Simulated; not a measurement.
The nuclear charge of the californium ion Cf+ is varied continuously with 97 electrons held in [Rn] 5f10 7s1. All-electron calculation, scalar-relativistic Kohn-Sham, r2SCAN, spin-polarised, spherical densities, finite nucleus; open shells are filled with parallel spins first (spin-orbit coupling, left out, can overturn this in heavy ions); meta-GGA in the generalised Kohn-Sham scheme; Fermi nuclear charge, rms radius 5.84 fm (estimated from 0.836 A^(1/3) + 0.57 fm). Program: a radial shooting solver on a logarithmic mesh with Libxc functionals. By the Hellmann-Feynman theorem dE/dZ = E(electron-nucleus)/Z, the electronic potential at the nucleus (averaged over a nucleus of fixed radius). The scalar-relativistic energy here is not variational (the density holds large components alone), so the two differ by a part that grows with Z.

Z     E (hartree)  E(electron-nucleus)/Z (hartree)  HOMO  e(HOMO) (eV)  <r> HOMO (bohr)
97.4  -32395.8110                         -850.920    5f        -1.698            1.329
97.6  -32568.8088                         -854.017    5f        -3.892            1.279
97.8  -32742.4480                         -857.118    5f        -6.271            1.242
98    -32916.7298                         -860.224    5f        -8.799            1.212
98.2  -33091.6556                         -863.336    7s       -11.347            3.475
98.4  -33267.2267                         -866.456    7s       -12.905            3.381
98.6  -33443.4450                         -869.583    7s       -14.519            3.295
98.8  -33620.3120                         -872.717    7s       -16.186            3.216
99    -33797.8296                         -875.860    7s       -17.904            3.143

The central difference of E at Z = 98 is -873.019 hartree, to compare with the third column; the second derivative is -16.1 hartree. No converged solution with all levels bound was reached at Z = 97, 97.2.

Time and hardware: 11 timed runs behind this (2 unconverged or failed) lasted 0.3 to 3.8 s of wall time each (median 0.32 s), on one thread (processor not recorded).
